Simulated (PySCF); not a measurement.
Compound: C₅H₇FO₃.
Atom-mapped SMILES: `[O:1]=[C:2]1[O:3][CH2:4][CH2:5][C@H:6]([CH2:7][F:8])[O:9]1`

NICS is the negative of the GIAO shielding at a point without a nucleus: at the ring centre (0) and 1 Å above and below it (1); zz is the component along the ring normal. Level: GIAO PBE0/pcSseg-1 (PySCF, non-relativistic, gas phase) on the GFN2-xTB geometry, one conformer.

Ring bond lengths (Å), with Mayer bond orders in brackets: C2–O3 1.332 (1.09), O3–C4 1.422 (0.84), C4–C5 1.523 (1.02), C5–C6 1.528 (1.03), C6–O9 1.426 (0.83), O9–C2 1.343 (1.06).

Problem. What do the NICS probes read (ppm)?

Solution. 
```
             ring                                               type  NICS(0)  NICS(1), two faces  NICS(1)zz, two faces  rms pucker (Å)  centre to ring atoms, mean (Å)
C2–O3–C4–C5–C6–O9  6-membered ring with 2 O; formal bonds all single     -3.1         -1.5 / -2.4           -0.6 / -0.6            0.19                            1.40
```

Problem. What do they say, and how far can they be read as aromaticity?

Solution. 
- C2–O3–C4–C5–C6–O9: mean NICS(1)zz -0.6 ppm, near zero. C4, C5, C6 have four or more neighbours; no verdict on aromaticity is drawn. A hydrogen on C5, outside the ring, lies only 1.45 Å from a NICS(1) probe, which then mostly feels that atom.

Cost: the PBE0/pcSseg-1 NMR shielding run behind this (16 atoms in its input) took 25 s of wall time on one thread of Intel Xeon 6975P-C, with a peak memory of 1 GiB. The host was shared with other jobs, which can slow a run.
